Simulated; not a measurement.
C₁₄H₁₀N₂O₄W⁺, that is trans-W(py)2(CO)4 with one electron fewer. Total charge 1; doublet. Geometry r2SCAN-D4/def2-SVP; atoms count from 1.

```csv
atom,x (Å),y (Å),z (Å)
W1,0.000,-0.001,0.000
N2,-0.082,1.172,-1.894
C3,0.568,2.357,-2.017
C4,0.542,3.115,-3.181
C5,-0.182,2.649,-4.280
C6,-0.856,1.431,-4.165
C7,-0.783,0.729,-2.967
H8,1.127,2.699,-1.142
H9,1.088,4.061,-3.216
H10,-0.221,3.223,-5.210
H11,-1.438,1.019,-4.992
H12,-1.300,-0.227,-2.850
N13,0.082,-1.173,1.893
C14,-0.551,-2.367,2.011
C15,-0.524,-3.126,3.175
C16,0.183,-2.648,4.281
C17,0.838,-1.420,4.172
C18,0.766,-0.719,2.973
H19,-1.097,-2.716,1.131
H20,-1.055,-4.080,3.204
H21,0.222,-3.222,5.210
H22,1.406,-0.999,5.005
H23,1.271,0.244,2.861
C24,2.022,0.424,0.180
O25,3.133,0.685,0.299
C26,-2.022,-0.429,-0.173
O27,-3.134,-0.694,-0.284
C28,0.241,-1.745,-1.096
O29,0.342,-2.713,-1.705
C30,-0.242,1.748,1.088
O31,-0.342,2.721,1.689
```

In the def2 sets W takes a core potential; there is no spin–orbit coupling. Single mean-field runs in def2-TZVP are fitted with def2-universal-jkfit. The name describes the singlet; other states may take another shape.

Estimate the Mulliken populations of the heavy atoms from the PBE0/def2-TZVP orbitals of the program.


```tsv
atom	charge (e)	spin (α − β)	d electrons
W1	-0.08	0.82	4.66
N2	-0.19	-0.04	–
C3	0.00	0.04	–
C4	-0.10	-0.03	–
C5	-0.12	0.05	–
C6	-0.10	-0.03	–
C7	0.00	0.04	–
N13	-0.19	-0.04	–
C14	0.00	0.04	–
C15	-0.10	-0.03	–
C16	-0.12	0.05	–
C17	-0.10	-0.03	–
C18	0.00	0.04	–
C24	0.13	0.01	–
O25	-0.05	0.03	–
C26	0.13	0.01	–
O27	-0.05	0.03	–
C28	0.13	0.01	–
O29	-0.05	0.03	–
C30	0.13	0.01	–
O31	-0.05	0.03	–
```
Mulliken values depend strongly on the basis.

Where does the spin sit?

Summed by element: W 0.82, N -0.08, C 0.16, H -0.01, O 0.11, of 1 unpaired in all. Largest on single atoms: W1 0.82, C5 0.05, C16 0.05.

And the Mayer bond orders between heavy atoms (over 0.3)?

W1–N2 0.49 (2.23 Å); W1–N13 0.49 (2.23 Å); W1–C24 1.02 (2.07 Å); W1–C26 1.02 (2.07 Å); W1–C28 1.02 (2.07 Å); W1–C30 1.03 (2.07 Å); N2–C3 1.32 (1.36 Å); N2–C7 1.32 (1.36 Å); C3–C4 1.48 (1.39 Å); C4–C5 1.44 (1.40 Å); C5–C6 1.44 (1.40 Å); C6–C7 1.48 (1.39 Å); N13–C14 1.32 (1.36 Å); N13–C18 1.32 (1.36 Å); C14–C15 1.48 (1.39 Å); C15–C16 1.44 (1.40 Å); C16–C17 1.44 (1.40 Å); C17–C18 1.48 (1.39 Å); C24–O25 2.33 (1.15 Å); C26–O27 2.33 (1.15 Å); C28–O29 2.33 (1.15 Å); C30–O31 2.33 (1.15 Å).
